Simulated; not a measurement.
Removal energies from the rutherfordium ion Rf13+, [Hg] 5f9 6p2, by Delta-SCF beside the eigenvalue of the level emptied. Calculated with a radial shooting solver on a logarithmic mesh with Libxc functionals: scalar-relativistic Kohn-Sham, r2SCAN, spin-polarised, spherical densities, finite nucleus; meta-GGA in the generalised Kohn-Sham scheme; Fermi nuclear charge, rms radius of each element as measured or else 0.836 A^(1/3) + 0.57 fm. Open shells are filled with parallel spins first.

removed from	final configuration	Delta-SCF (eV)	-eigenvalue (eV)
6p	[Hg] 5f9 6p1	243.60	235.02
5f	[Hg] 5f8 6p2	251.81	239.37
6s	[Xe] 4f14 5d10 5f9 6s1 6p2	295.35	286.13
5d	[Xe] 4f14 5d9 5f9 6s2 6p2	417.32	403.70

Timing: 5 timed runs behind this took 0.34 to 0.37 s of wall time each (median 0.36 s), on one thread (processor not recorded).
